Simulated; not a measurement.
Geometry optimisation, DFT PBEsol, scalar-relativistic, plane waves, PAW.

Input file:

```yaml
accuracy: low
crystal:
  lattice:
    - [7.67918, 0.0, 0.0]
    - [3.83959, 6.650365, 0.0]
    - [0.0, 0.0, 20.128765]
  atoms:
    - { symbol: H, position: [0.1666667, 0.1666667, 0.0496801] }
    - { symbol: H, position: [0.6666667, 0.1666667, 0.0496801] }
    - { symbol: H, position: [0.1666667, 0.6666667, 0.0496801] }
    - { symbol: H, position: [0.6666667, 0.6666667, 0.0496801] }
    - { symbol: Si, position: [0.1666667, 0.1666667, 0.1242004] }
    - { symbol: Si, position: [0.6666667, 0.1666667, 0.1242004] }
    - { symbol: Si, position: [0.1666667, 0.6666667, 0.1242004] }
    - { symbol: Si, position: [0.6666667, 0.6666667, 0.1242004] }
    - { symbol: Si, position: [-0.1666667, 0.3333333, 0.1631373] }
    - { symbol: Si, position: [0.3333333, 0.3333333, 0.1631373] }
    - { symbol: Si, position: [-0.1666667, 0.8333333, 0.1631373] }
    - { symbol: Si, position: [0.3333333, 0.8333333, 0.1631373] }
    - { symbol: Si, position: [-0.1666667, 0.3333333, 0.2799482] }
    - { symbol: Si, position: [0.3333333, 0.3333333, 0.2799482] }
    - { symbol: Si, position: [-0.1666667, 0.8333333, 0.2799482] }
    - { symbol: Si, position: [0.3333333, 0.8333333, 0.2799482] }
    - { symbol: Si, position: [0.0, 0.0, 0.3188852] }
    - { symbol: Si, position: [0.5, 0.0, 0.3188852] }
    - { symbol: Si, position: [0.0, 0.5, 0.3188852] }
    - { symbol: Si, position: [0.5, 0.5, 0.3188852] }
    - { symbol: F, position: [0.5, 0.0, 0.4038382] }
    - { symbol: F, position: [0.0, 0.5, 0.4038382] }
    - { symbol: F, position: [0.5, 0.5, 0.4038382] }
    - { symbol: H, position: [0.6707337, 0.6484038, 0.3884374] }
basis:
  ecutwfc: 420.0
kpoints:
  mp_grid: { grid: [2, 2, 1] }
hamiltonian:
  xc: pbesol
  pseudopotentials: { kind: paw, paw: { folder: soft_1 } }
scf:
  occupations: { method: fermi_dirac, width: 0.02 }
  lower_state_search: "off"
relax:
  f_tol: 0.08
  max_steps: 25
  adjacent_minimum: "off"
  constraints: [{ sites: [0, 1, 2, 3, 4, 5, 6, 7] }]
```

Run as:

```bash
$ dft run input.yaml --threads 2 --pin off --max-ram 5120MiB --backend cpu --events-out ev --progress --plain --runs-dir out
```

Where does it end, and by what steps?

The run converged. The threshold is loose, so the end isn't yet a minimum. Limits of this set-up: thin slab, slab without dipole correction, open-shell adsorbate without spin, PAW files made for another functional, low accuracy level. After 14 steps the energy has fallen by 2.086 eV; F23 moved furthest, 0.84 Å. Joined: Si20–H24 (2.54 → 1.52 Å).

| step | energy less start (eV) | largest force component (eV/Å) | accepted |
| --- | --- | --- | --- |
| 0 | 0.0000 | 1.980 | yes |
| 1 | -0.5319 | 1.600 | yes |
| 2 | -1.0195 | 1.150 | yes |
| 3 | -1.4035 | 0.728 | yes |
| 4 | -1.6372 | 0.483 | yes |
| 5 | -1.7825 | 0.280 | yes |
| 6 | -1.8548 | 0.188 | yes |
| 7 | -1.8677 | 0.191 | yes |
| 8 | -1.8878 | 0.151 | yes |
| 9 | -1.9098 | 0.190 | yes |
| 10 | -1.9439 | 0.204 | yes |
| 11 | -1.9880 | 0.327 | yes |
| 12 | -2.0332 | 0.555 | yes |
| 13 | -2.0759 | 0.187 | yes |
| 14 | -2.0859 | 0.071 | yes |

```xyz
24
Lattice="7.6792 0.0000 0.0000 3.8396 6.6504 0.0000 0.0000 0.0000 20.1288" Properties=species:S:1:pos:R:3
H 1.920 1.108 1.000
H 5.759 1.108 1.000
H 3.840 4.434 1.000
H 7.679 4.434 1.000
Si 1.920 1.108 2.500
Si 5.759 1.108 2.500
Si 3.840 4.434 2.500
Si 7.679 4.434 2.500
Si 0.000 2.218 3.266
Si 3.849 2.221 3.266
Si 1.919 5.541 3.246
Si 5.760 5.541 3.264
Si 0.030 2.333 5.627
Si 4.020 2.318 5.602
Si 1.922 5.541 5.596
Si 5.874 5.501 5.624
Si 0.082 0.043 5.689
Si 3.907 0.106 6.356
Si 2.052 3.327 6.360
Si 5.958 3.431 6.807
F 3.884 0.057 7.971
F 2.004 3.333 7.975
F 5.049 2.883 8.062
H 6.996 4.052 7.733
```

Run time: 80 s on 2 threads of Arm Neoverse V2, with other jobs on the host, peak memory 1.3 GiB.
